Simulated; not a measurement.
Reactions of `C=C[CH2][GaH][Cl]`.

Computed with an electronic-structure code on PBE0-D4/def2-TZVP structures; ΔE is electronic, products minus reactants. CBS: MP2 limit from def2 TZ/QZ plus the TZ coupled-cluster correction, frozen cores. This one scheme is used for every species, atoms too. Functionals use def2-TZVPP. Open shells (•) are unrestricted, without spin–orbit coupling. Spin–orbit coupling would lower the free atoms: a little for C, Cl; clearly for Ga. Bonds to Ga are less sure, by a few kJ/mol each and by 10 to 20 or more in all where they break to atoms, as the def2 sets lack core-valence functions. Scalar relativity is left out up to krypton. Each species was taken in one conformer, which may not be the lowest.

```
                                                             reaction  CCSD(T)/CBS(def2) (kcal/mol)
                `C=C[CH2][GaH][Cl]` + `BS` → `B[S][GaH][Cl]` + `C=CC`                         -20.5
                  `C=C[CH2][GaH][Cl]` + H₂ → `[CH3][GaH][Cl]` + `C=C`                         -12.4
       `C=C[CH2][GaH][Cl]` + `O[SiH3]` → `C=CCO[SiH3]` + `[Cl][GaH2]`                             ?
                 `C=C[CH2][GaH][Cl]` + H₂S → `[SH][GaH][Cl]` + `C=CC`                         -23.3
                        `C=C[CH2][GaH][Cl]` → 3 C• + Cl• + Ga• + 6 H•                             ?
                    `C=C[CH2][GaH][Cl]` + H₂ → `C=C[CH2][GaH2]` + HCl                          26.2
          `C=C[CH2][GaH][Cl]` + `CCNC` → `CC[N](C)[GaH][Cl]` + `C=CC`                         -13.9
                 `C=C[CH2][GaH][Cl]` + HCl → `[Cl][GaH][Cl]` + `C=CC`                         -28.7
`C=C[CH2][GaH][Cl]` + `N=C[SiH3]` → `C=C[SiH2]C=N` + `[CH3][GaH][Cl]`                          -8.5
          `C=C[CH2][GaH][Cl]` → `C=[CH][GaH][Cl]` + `[CH2]` (triplet)                             ?
```

Task: Fill in the missing values. (Estimate.)

Result: Computed: `C=C[CH2][GaH][Cl]` + `O[SiH3]` → `C=CCO[SiH3]` + `[Cl][GaH2]`: +21.7 kcal/mol; `C=C[CH2][GaH][Cl]` → 3 C• + Cl• + Ga• + 6 H•: +970.3 kcal/mol; `C=C[CH2][GaH][Cl]` → `C=[CH][GaH][Cl]` + `[CH2]` (triplet): +105.1 kcal/mol.

Largest T1 diagnostic: 0.015, for `BS`.

Wall times of runs on species here (2 to 15 atoms): PBE0-D4/def2-TZVPP single point (21 runs), 0.05 to 11 s each on 2 to 4 threads, plus one NVIDIA H100 GPU for one of the runs; CCSD(T)/def2-TZVPP single point (21 runs), 0.1 s to 5.1 min each on 2 to 4 threads, plus one NVIDIA H100 GPU for 3 of the runs; PBE0-D4/def2-TZVP relaxation (21 runs), 0.15 to 67 s each on 2 to 4 threads, plus one NVIDIA H100 GPU for one of the runs; PBE0-D4/def2-TZVP vibrational analysis (19 runs), 0.15 s to 4.6 min each on 2 to 4 threads. They ran on various AMD EPYC and Arm Neoverse processors (where recorded). Some hosts and some GPUs were shared, and the program was a development build.
